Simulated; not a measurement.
**What each rung costs, and what it gives**

The pair of Br⁻ (SMILES [Br-], atom 1) and CS₂ (SMILES S=C=S, atoms 2–4), both closed shells, in one local arrangement (a lower one may exist), relaxed at PBE0-D4/def2-TZVPD:

Br1  (0.416, -0.207, -3.341)
S2  (-0.931, 0.124, 2.459)
C3  (-0.102, 0.071, 1.121)
S4  (0.618, 0.012, -0.240)
(Å)

Interaction energies are counterpoise-corrected; the time is that of the whole pair.

Basis: as named in each row; cores frozen in the correlated methods. Filled d shells of the heavier atoms are correlated. The def2 sets are not built for correlating such inner shells, so the correlated values are less sure here. B3LYP uses VWN-RPA correlation. Extrapolation: Hartree–Fock as exp(−7.88 √X), correlation as X^−2.97.

Times are rough, for one single point on 4 threads of a shared host (Arm Neoverse V1).

The estimate by CCSD(T) at an estimated basis limit (MP2 extrapolated from triple and quadruple zeta, plus CCSD(T) − MP2 in triple zeta) is -0.374 eV.

| method | basis | time (s) | interaction energy (eV) | method less estimate |
| --- | --- | --- | --- | --- |
| HF | STO-3G | under 1 | 0.214 | 0.588 |
| PBE-D4 | STO-3G | under 1 | -0.426 | -0.052 |
| SPW92 | def2-SVP | under 1 | -0.746 | -0.372 |
| PBE-D4 | def2-SVP | under 1 | -0.638 | -0.264 |
| B3LYP-D4 | 6-31G | under 1 | -0.275 | 0.099 |
| PBE0-D4 | def2-SVP | under 1 | -0.520 | -0.146 |
| PBE-D4 | def2-TZVPPD | 2 | -0.503 | -0.129 |
| revPBE-D4 | def2-TZVPPD | 2 | -0.467 | -0.093 |
| BLYP-D4 | def2-TZVPPD | 2 | -0.447 | -0.073 |
| CCSD(T) | def2-SVP | 2 | -0.206 | 0.168 |
| B3LYP-D4 | def2-TZVPPD | 2 | -0.404 | -0.030 |
| PBE0-D4 | def2-TZVPPD | 2 | -0.431 | -0.057 |
| HSE06-D4 | def2-TZVPPD | 2 | -0.439 | -0.065 |
| wB97M-V | def2-SVP | 3 | -0.385 | -0.011 |
| r2SCAN-D4 | def2-TZVPPD | 4 | -0.441 | -0.067 |
| B2PLYP | def2-TZVPPD | 4 | -0.325 | 0.049 |
| wB97X-V | def2-TZVPPD | 6 | -0.334 | 0.040 |
| B97M-V | def2-TZVPPD | 6 | -0.404 | -0.030 |
| wB97M-V | def2-TZVPPD | 8 | -0.345 | 0.029 |
| MP2 | def2-QZVPPD | 10 | -0.397 | -0.023 |
| CCSD(T) | def2-TZVPPD | 62 | -0.303 | 0.071 |

T1 diagnostic: at most 0.021.
